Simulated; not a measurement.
Species: At15+. Configuration: [Xe] 4f14 5d2.

All-electron calculation, scalar-relativistic Kohn-Sham, PBE, spin-unpolarised, spherical densities, point nucleus. Program: a radial shooting solver on a logarithmic mesh with Libxc functionals.

Energy parts (eV):
| part | energy |
|---|---|
| total | -620307.78 |
| kinetic | 709469.93 |
| electron-nucleus | -1534165.12 |
| Hartree | 215273.36 |
| exchange-correlation | -10885.95 |

Orbitals (lengths in bohr, moments of r in powers of bohr; r(max) is where P^2 peaks; r(90%) holds 90 % of the orbital's charge):
| orbital | occ. | eigenvalue (eV) | <r^2> | r(max) | r(90%) | <r^4> |
|---|---|---|---|---|---|---|
| 1s | 2 | -96246.01 | 0.0003248 | 0.009291 | 0.0281 | 2.946e-07 |
| 2s | 2 | -17694.28 | 0.004904 | 0.05429 | 0.100 | 0.00004187 |
| 2p | 6 | -15088.42 | 0.004236 | 0.04555 | 0.0961 | 0.00003568 |
| 3s | 2 | -4539.804 | 0.03146 | 0.1532 | 0.243 | 0.001491 |
| 3p | 6 | -3800.677 | 0.03291 | 0.1541 | 0.252 | 0.001695 |
| 3d | 10 | -3083.585 | 0.02728 | 0.1256 | 0.236 | 0.001300 |
| 4s | 2 | -1290.777 | 0.1482 | 0.3430 | 0.519 | 0.03151 |
| 4p | 6 | -1048.259 | 0.1703 | 0.3631 | 0.560 | 0.04248 |
| 4d | 10 | -778.8782 | 0.1882 | 0.3676 | 0.600 | 0.05493 |
| 4f | 14 | -483.9973 | 0.1996 | 0.3259 | 0.644 | 0.07270 |
| 5s | 2 | -461.4653 | 0.6395 | 0.7230 | 1.06 | 0.5652 |
| 5p | 6 | -385.5623 | 0.7790 | 0.7940 | 1.18 | 0.8445 |
| 5d | 2 | -296.6478 | 1.008 | 0.8903 | 1.35 | 1.442 |
| 6s | 0 | -231.5034 | 2.148 | 1.389 | 1.92 | 6.147 |
| 6p | 0 | -202.1488 | 2.589 | 1.532 | 2.11 | 8.942 |

The highest occupied level is 5d at -296.65 eV. The density falls to 0.001 e/bohr^3 at r = 2.00 bohr. Summed over all electrons, <r^2> = 14.53 bohr^2, which gives a Langevin (diamagnetic) susceptibility term of -11.5 x 10^-6 cm^3/mol. For comparison, the ionisation energy in NIST's Atomic Spectra Database is 311 eV (theoretical). In exact Kohn-Sham theory the highest level is minus the ionisation energy, but local and semilocal functionals leave it too shallow, through self-interaction and a potential that decays too fast; potentials with the right tail come closer.

Beside tabulated values, note that spin-unpolarised runs miss the spin-polarisation part of the exchange energy of open shells, and scalar-relativistic runs lack spin-orbit coupling.

Run time: the run behind this took 0.19 s of wall time on one thread (processor not recorded).
